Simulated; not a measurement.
Reactions of CH4F2OSi, SMILES `C[Si](O)(F)F`.

Calculated with an electronic-structure code (gas phase, PBE0-D4/def2-TZVP geometries, no zero-point term in ΔE). CCSD(T)/CBS is the MP2 limit (def2-TZVPP, def2-QZVPP) plus CCSD(T) − MP2 in def2-TZVPP, frozen cores. This one scheme is used for every species, atoms too. DFT in def2-TZVPP. No spin–orbit coupling; open shells (•) take unrestricted orbitals. Spin–orbit coupling would lower the free atoms: a little for F. def2 core potentials past Kr. Bonds to I are less sure, by a few kJ/mol each and by 10 to 20 or more in all where they break to atoms, as the def2 sets lack core-valence functions. One conformer a species, not always the lowest.

```tsv
reaction	B97M-V (kcal/mol)
`C[Si](O)(F)F` + `O=CF` → `CC(=O)F` + `O[SiH](F)F`	5.6
`C[Si](O)(F)F` + H₂ → `C[SiH](F)F` + H₂O	25.9
`C[Si](O)(F)F` → F₂ + `C[Si]O`	248.0
`C[Si](O)(F)F` + H–F → `C[Si](F)(F)F` + H₂O	-10.2
`C[Si](O)(F)F` + HI → `C[Si](F)(F)I` + H₂O	11.2
`C[Si](O)(F)F` + `N=C=O` → `C[Si](F)(F)N=C=O` + H₂O	3.7
`C[Si](O)(F)F` → `[CH2][Si](O)(F)F`• + H•	108.6
`C[Si](O)(F)F` → F• + `C[Si](O)F`•	165.9
`C[Si](O)(F)F` → `F[Si]F` + CH₃OH	92.0
`C[Si](O)(F)F` → `C[Si]F` + `OF`	212.3
```

Question: Give the CCSD(T)/CBS values in the same order. (An estimate is asked.)

Answer: the program gave: 5.2, 24.4, 253.5, -9.2, 8.2, 2.8, 110.2, 168.6, 91.3, 216.6 kcal/mol.

Largest T1 diagnostic: 0.018, for `N=C=O`.

Wall times of runs on species here (2 to 10 atoms): PBE0-D4/def2-TZVPP single point (21 runs), 0.05 to 4.4 s each; PBE0-D4/def2-TZVP vibrational analysis (21 runs), 0.15 s to 3.6 min each. They ran on 2 to 4 threads of various AMD EPYC, Arm Neoverse and Intel Xeon processors (where recorded). Some hosts were shared, so the times are rough. The program was a development build.
